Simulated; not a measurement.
A set of 12 reactions (redistribution), with CCSD(T)/CBS values in kJ/mol:

```csv
reaction,ΔE
`[SiH3][SiH2][GaH2]` + `C[SiH2]SB(O)O` → `C[SiH2]S[SiH2][GaH2]` + `OB(O)[SiH3]`,39.8
`CB(O)[SeH]` + `C[SiH2][SiH](O)Cl` → `CB(C)[SeH]` + `O[SiH2][SiH](O)Cl`,35.5
`[SiH3][SiH]1[CH2][AlH]1` + `CN[SiH2][SiH3]` → `[SiH3][SiH2][SiH]1[CH2][AlH]1` + `CN[SiH3]`,-13.0
`C[SiH2][CH2][AlH2]` + `[SiH3]OCI` → `C[SiH2]O[SiH3]` + `[AlH2][CH2]CI`,-142.8
`[OH][Mg][Cl]` + `[SiH3][N]([SiH3])[In]([Cl])[Cl]` → `[SiH3][N]([SiH3])[Mg][Cl]` + `[OH][In]([Cl])[Cl]`,31.4
`[OH][Ga]([OH])[O][SiH3]` + `CBBF` → `[OH][Ga]([F])[O][SiH3]` + `CBBO`,-14.8
`[NH2][Y]([Cl])[Cl]` + `CN[AsH]O` → `[OH][Y]([Cl])[Cl]` + `CN[AsH]N`,-40.7
`[NH2][Sc]([NH2])[Cl]` + `NC[SiH2]Cl` → `[NH2][Sc]([NH2])[NH2]` + `ClC[SiH2]Cl`,112.4
`NBBF` + `[SH][GeH3]` → `N[BH][GeH3]` + `FBS`,-66.3
`O[SiH2]CC[SiH3]` + `[SiH3]/C=C/Br` → `O[SiH2]/C=C/[SiH3]` + `[SiH3]CCBr`,-7.8
`[OH][Mg][Cl]` + `[SiH3][GaH][Cl]` → `[OH][MgH]` + `[SiH3][Ga]([Cl])[Cl]`,71.0
`[F][Cd][O][SiH3]` + `[SiH3]OB(S)Cl` → `[F][Cd][Cl]` + `[SiH3]OB(S)O[SiH3]`,-133.3
```

Gas-phase electronic energies from the program, PBE0-D4/def2-TZVP geometries. CBS: MP2 limit from def2 TZ/QZ plus the TZ coupled-cluster correction, frozen cores. This one scheme is used for every species. Double bonds are as drawn, so ΔE can hold a change between cis and trans. DFT in def2-TZVPP. B3LYP here is the variant with VWN-RPA as its local correlation; programs differ in this. def2 core potentials past Kr. For As, Br, Cd, Ga, Ge, I, In, Mg, Sc, Se, Y outer-core shells are correlated without core-valence functions, which leaves a few kJ/mol of doubt a bond. Scalar relativity is left out up to krypton. Each species was taken in one conformer, which may not be the lowest.

Q: Give the mean, mean absolute and largest difference (level minus CCSD(T)/CBS, kJ/mol) for: PBE-D4, r2SCAN-D4, PBE0-D4, ωB97X-V, ωB97M-V, r2SCAN, B3LYP, HF/def2-TZVPP, MP2/def2-TZVPP, CCSD(T)/def2-TZVPP, MP2/def2-QZVPP, SCS-MP2/def2-QZVPP, MP2/CBS(def2), CCSD/CBS(def2). (An estimate is asked.)

A: Computed: 
```
             level  mean  mean absolute  largest
            PBE-D4   2.4            8.1     23.2
         r2SCAN-D4   1.8            5.4     10.4
           PBE0-D4   1.8            5.3     13.8
           ωB97X-V   1.7            3.5      7.0
           ωB97M-V   0.8            3.1      6.1
            r2SCAN   1.8            5.6    -10.7
             B3LYP   0.7            4.0    -12.3
     HF/def2-TZVPP  -1.2           11.1    -28.9
    MP2/def2-TZVPP   1.1            3.4     14.2
CCSD(T)/def2-TZVPP   1.1            2.6      7.8
    MP2/def2-QZVPP   0.4            2.7      9.5
SCS-MP2/def2-QZVPP   0.1            2.3     -7.6
     MP2/CBS(def2)   0.1            2.8      6.5
    CCSD/CBS(def2)  -0.3            2.2     -5.8
```

The largest T1 diagnostic in the set is 0.016, for `[F][Cd][O][SiH3]` (customary mark 0.02).

CCSD(T)/CBS is a level of theory with its own doubt, and the functionals carry their triple-zeta basis error, so these figures describe this set and don't rank the functionals.

Wall times of runs on species here (3 to 15 atoms): PBE-D4/def2-TZVPP single point (47 runs), 0.45 to 7.5 s each on 2 to 4 threads, plus one NVIDIA H100 GPU for 5 of the runs; r2SCAN-D4/def2-TZVPP single point (47 runs), 0.95 to 9.5 s each on 2 to 4 threads, plus one NVIDIA H100 GPU for 5 of the runs; wB97X-V/def2-TZVPP single point (47 runs), 1.4 to 17 s each on 2 to 4 threads, plus one NVIDIA H100 GPU for 5 of the runs; MP2/def2-QZVPP single point (41 runs), 4.4 to 39 s each on 2 to 4 threads, plus one NVIDIA H100 GPU for 6 of the runs; PBE0-D4/def2-TZVP relaxation (47 runs), 3.8 to 94 s each on 2 to 4 threads, plus one NVIDIA H100 GPU for 7 of the runs; PBE0-D4/def2-TZVP vibrational analysis (37 runs), 4.2 s to 6.1 min each on 2 to 4 threads, plus one NVIDIA H100 GPU for 4 of the runs. They ran on various AMD EPYC, Arm Neoverse and Intel Xeon processors (where recorded). Some hosts and some GPUs were shared, and the program was a development build.
